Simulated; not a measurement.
AlCl, SMILES `[Al][Cl]` (charge 0, multiplicity 3).

Cartesian coordinates (Å):
SMILES: [Cl][Al]
```xyz
2

Al     1.0627     0.0000     0.0000
Cl    -1.0627     0.0000     0.0000
```
Charge 0, spin multiplicity 3 (an excited state; the ground state of AlCl is a singlet).

### Question
Give the CASSCF energy and the corrected energy for frozen-core SC-NEVPT2@CASSCF(2e,2o)/cc-pVTZ // B3LYP-D3(BJ)/def2-TZVP.

### Answer

The CASSCF energy comes out as -701.4319 Ha, the same as ROHF, since a triplet in a (2e,2o) space has both active orbitals singly occupied by construction. The corrected energy comes out as -701.6472 Ha.
